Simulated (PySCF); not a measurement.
## Dipole response of Lr⁶⁴⁺ (lawrencium, charge +64)

[Kr] 4d3, high-spin 4F determinant. All numbers are calculated (PySCF 2.14, no relativity, point nucleus, in an uncontracted even-tempered set (17 s from 10 bohr⁻², ratio 2.5; 11 p from 14 bohr⁻², ratio 2.5; 8 d from 14 bohr⁻², ratio 2.5; 4 f from 57 bohr⁻², ratio 2.7; 3 g from 86 bohr⁻², ratio 2.7)). Coupled (time-dependent) response in atomic units; α is the mean over directions.

```tsv
method	mean α (bohr³)	C₆ (like pair)	S(−4)
UHF	0.01250	0.001675	9.592e-05
PBE0	0.01250	0.001663	9.747e-05
```

S(−4) is the Cauchy moment in α(ω) = α(0) + S(−4) ω² + …

Spin-orbit coupling is absent.

α(iu) at UHF:

```
u (hartree)  α(iu) (bohr³)
          0        0.01250
       1.00        0.01241
       2.00        0.01213
       4.00        0.01116
       6.00       0.009897
       8.00       0.008606
       10.0       0.007444
       15.0       0.005306
       20.0       0.004024
       30.0       0.002711
       50.0       0.001715
```

A single London oscillator, α(iu) = α/(1 + u²/ω²), gives C₆ = (3/4) ω α². Matching the computed C₆ needs ω = 4 × 0.001675 / (3 × 0.01250²) = 14.3 hartree.

For an ion, C₆ is the dispersion term alone; charge-induced terms of lower order in 1/R come first.

A non-relativistic calculation at this Z misses sizeable relativistic shifts. Spin-orbit coupling is strong in this species (close to jj coupling), so the high-spin LS determinant is a model state, not a physical level.
